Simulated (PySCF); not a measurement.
These are PySCF with M06-2X/def2-TZVP // PBE0-D3(BJ)/def2-TZVP values and carry that method's errors. Gas-phase values, no solvent. One relaxed conformer stands for a flexible species; it need not be the lowest. Delta-SCF ions had no search for a lower state. Excitations are Tamm–Dancoff values on a coarser integration grid. The basis has no diffuse functions, so Rydberg states are missing or too high.

Reference species (SMILES): `[SiH3]O[SiH2][SiH3]` (Si–O–Si–Si torsion 9°) (neutral, multiplicity 1).

```json
{
 "S1 oscillator strength": "0.021",
 "T1 excitation (TDA)": "5.67 eV",
 "vertical ionisation energy (Delta-SCF)": "10.05 eV",
 "S1–T1 gap (TDA)": "0.63 eV"
}
```

Changed species: `[SiH3][SiH](O)[SiH3]` (H–O–Si–Si torsion 57°).

Q: What does the change do to the S1 oscillator strength, T1 excitation (TDA), vertical ionisation energy (Delta-SCF) and S1–T1 gap (TDA)?

A: the S1 oscillator strength goes up by 0.016, to 0.037; the T1 excitation (TDA) falls by 0.58 eV, to 5.09 eV; the vertical ionisation energy (Delta-SCF) falls by 0.52 eV, to 9.53 eV; the S1–T1 gap (TDA) falls by 0.05 eV, to 0.58 eV.
